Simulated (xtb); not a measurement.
xtb input (GFN2-xTB):

```bash
xtb mol.xyz --gfn 2 --sp --chrg -1 --uhf 1
```
mol.xyz:
```
3

Se    -1.69319154     0.06242990    -0.02419136
C     -0.00077143    -0.22172457     0.47130751
Se     1.69332767    -0.02330204    -0.05898055
```

Output:

```
           -------------------------------------------------
          |                Calculation Setup                |
           -------------------------------------------------

           -------------------------------------------------
          |                 G F N 2 - x T B                 |
           -------------------------------------------------

        Reference                      10.1021/acs.jctc.8b01176
      * Hamiltonian:
        H0-scaling (s, p, d)           1.850000    2.230000    2.230000
        zeta-weighting                 0.500000
      * Dispersion:
        s8                             2.700000
        a1                             0.520000
        a2                             5.000000
        s9                             5.000000
      * Repulsion:
        kExp                           1.500000    1.000000
        rExp                           1.000000
      * Coulomb:
        alpha                          2.000000
        third order                    shell-resolved
        anisotropic                    true
        a3                             3.000000
        a5                             4.000000
        cn-shift                       1.200000
        cn-exp                         4.000000
        max-rad                        5.000000

          ...................................................
          :                      SETUP                      :
          :.................................................:
          :  # basis functions                  24          :
          :  # atomic orbitals                  22          :
          :  # shells                            8          :
          :  # electrons                        17          :
          :  max. iterations                   250          :
          :  Hamiltonian                  GFN2-xTB          :
          :  restarted?                      false          :
          :  GBSA solvation                  false          :
          :  PC potential                    false          :
          :  electronic temp.          300.0000000     K    :
          :  accuracy                    1.0000000          :
          :  -> integral cutoff          0.2500000E+02      :
          :  -> integral neglect         0.1000000E-07      :
          :  -> SCF convergence          0.1000000E-05 Eh   :
          :  -> wf. convergence          0.1000000E-03 e    :
          :  Broyden damping             0.4000000          :
          :  net charge                         -1          :
          :  unpaired electrons                  1          :
          ...................................................

 iter      E             dE          RMSdq      gap      omega  full diag
   1     -8.4322624 -0.843226E+01  0.120E+01    1.02       0.0  T
   2     -8.3864634  0.457990E-01  0.111E+01    0.41       1.0  T
   3     -8.6955671 -0.309104E+00  0.417E+00    0.74       1.0  T
   4     -8.7151644 -0.195972E-01  0.105E+00    0.65       1.0  T
   5     -8.7149901  0.174297E-03  0.490E-01    0.64       1.0  T
   6     -8.7153685 -0.378471E-03  0.241E-01    0.64       1.0  T
   7     -8.7154573 -0.887587E-04  0.376E-02    0.63       1.5  T
   8     -8.7154600 -0.269601E-05  0.125E-02    0.63       4.6  T
   9     -8.7154604 -0.417504E-06  0.173E-03    0.63      33.3  T
  10     -8.7154604 -0.910170E-10  0.131E-03    0.63      44.0  T
  11     -8.7154604 -0.385994E-08  0.174E-04    0.63     332.0  T
  12     -8.7154604 -0.319123E-10  0.179E-05    0.63    3229.2  T

   *** convergence criteria satisfied after 12 iterations ***

         #    Occupation            Energy/Eh            Energy/eV
      -------------------------------------------------------------
         1        2.0000           -0.5816628             -15.8279
       ...           ...                  ...                  ...
         3        2.0000           -0.3685407             -10.0285
         4        2.0000           -0.2934525              -7.9852
         5        2.0000           -0.2691221              -7.3232
         6        2.0000           -0.2661163              -7.2414
         7        2.0000           -0.2224104              -6.0521
         8        2.0000           -0.2173214              -5.9136
         9        1.0000           -0.1537553              -4.1839 (HOMO)
        10        0.0000           -0.1304942              -3.5509 (LUMO)
        11                         -0.0173888              -0.4732
        12                          0.0458616               1.2480
        13                          0.1402968               3.8177
        14                          0.1409257               3.8348
       ...                                ...                  ...
        22                          0.8781389              23.8954
      -------------------------------------------------------------
                  HL-Gap            0.0232611 Eh            0.6330 eV
             Fermi-level           -0.1638315 Eh           -4.4581 eV

 SCC (total)                   0 d,  0 h,  0 min,  0.005 sec
 SCC setup                      ...        0 min,  0.000 sec (  1.703%)
 Dispersion                     ...        0 min,  0.000 sec (  0.566%)
 classical contributions        ...        0 min,  0.000 sec (  0.306%)
 integral evaluation            ...        0 min,  0.001 sec ( 15.545%)
 iterations                     ...        0 min,  0.003 sec ( 57.690%)
 molecular gradient             ...        0 min,  0.001 sec ( 21.307%)
 printout                       ...        0 min,  0.000 sec (  2.475%)

         :::::::::::::::::::::::::::::::::::::::::::::::::::::
         ::                     SUMMARY                     ::
         :::::::::::::::::::::::::::::::::::::::::::::::::::::
         :: total energy              -8.683799999563 Eh    ::
         :: gradient norm              0.021537083577 Eh/a0 ::
         :: HOMO-LUMO gap              0.632965506891 eV    ::
         ::.................................................::
         :: SCC energy                -8.715460442896 Eh    ::
         :: -> isotropic ES            0.087736452940 Eh    ::
         :: -> anisotropic ES          0.000195933854 Eh    ::
         :: -> anisotropic XC          0.000959223670 Eh    ::
         :: -> dispersion             -0.002261216102 Eh    ::
         :: repulsion energy           0.031660443333 Eh    ::
         :: add. restraining           0.000000000000 Eh    ::
         :: total charge              -1.000000000000 e     ::
         :::::::::::::::::::::::::::::::::::::::::::::::::::::

           -------------------------------------------------
          |                Property Printout                |
           -------------------------------------------------

    * Orbital Energies and Occupations

         #    Occupation            Energy/Eh            Energy/eV
      -------------------------------------------------------------
         1        2.0000           -0.5816628             -15.8279
         2        2.0000           -0.5796234             -15.7724
         3        2.0000           -0.3685407             -10.0285
         4        2.0000           -0.2934525              -7.9852
         5        2.0000           -0.2691221              -7.3232
         6        2.0000           -0.2661163              -7.2414
         7        2.0000           -0.2224104              -6.0521
         8        2.0000           -0.2173214              -5.9136
         9        1.0000           -0.1537553              -4.1839 (HOMO)
        10        0.0000           -0.1304942              -3.5509 (LUMO)
        11                         -0.0173888              -0.4732
        12                          0.0458616               1.2480
Note: The following floating-point exceptions are signalling: IEEE_DENORMAL
normal termination of xtb
        13                          0.1402968               3.8177
        14                          0.1409257               3.8348
        15                          0.1456961               3.9646
        16                          0.1468699               3.9965
        17                          0.1645490               4.4776
        18                          0.1928985               5.2490
        19                          0.2850879               7.7576
        20                          0.3006568               8.1813
       ...                                ...                  ...
        22                          0.8781389              23.8954
      -------------------------------------------------------------
                  HL-Gap            0.0232611 Eh            0.6330 eV
             Fermi-level           -0.1638315 Eh           -4.4581 eV

     #   Z          covCN         q      C6AA      α(0)
     1  34 Se       1.028    -0.551   245.498    27.457
     2   6 C        1.958     0.102    28.541     8.627
     3  34 Se       1.028    -0.551   245.498    27.457

 Mol. C6AA /au·bohr⁶  :       1344.077950
 Mol. C8AA /au·bohr⁸  :      85827.107275
 Mol. α(0) /au        :         63.541408

Wiberg/Mayer (AO) data.
largest (>0.10) Wiberg bond orders for each atom

 ---------------------------------------------------------------------------
     #   Z sym  total        # sym  WBO       # sym  WBO       # sym  WBO
 ---------------------------------------------------------------------------
     1  34 Se   2.098 --     2 C    1.758     3 Se   0.340
     2   6 C    3.516 --     3 Se   1.758     1 Se   1.758
     3  34 Se   2.098 --     2 C    1.758     1 Se   0.340
 ---------------------------------------------------------------------------

Topologies differ in total number of bonds
Writing topology from bond orders to xtbtopo.mol

molecular dipole:
                 x           y           z       tot (Debye)
 q only:       -0.000      -0.083       0.177
   full:        0.000       0.049      -0.105       0.295
molecular quadrupole (traceless):
                xx          xy          yy          xz          yz          zz
 q only:      -11.325       0.429       5.614       0.174      -0.057       5.710
  q+dip:      -11.724       0.448       5.919       0.182       0.069       5.806
   full:      -11.881       0.474       6.535       0.195       0.720       5.345

           -------------------------------------------------
          | TOTAL ENERGY               -8.683799999563 Eh   |
          | GRADIENT NORM               0.021537083577 Eh/α |
          | HOMO-LUMO GAP               0.632965506891 eV   |
           -------------------------------------------------

------------------------------------------------------------------------
------------------------------------------------------------------------
 total:
 SCF:
```
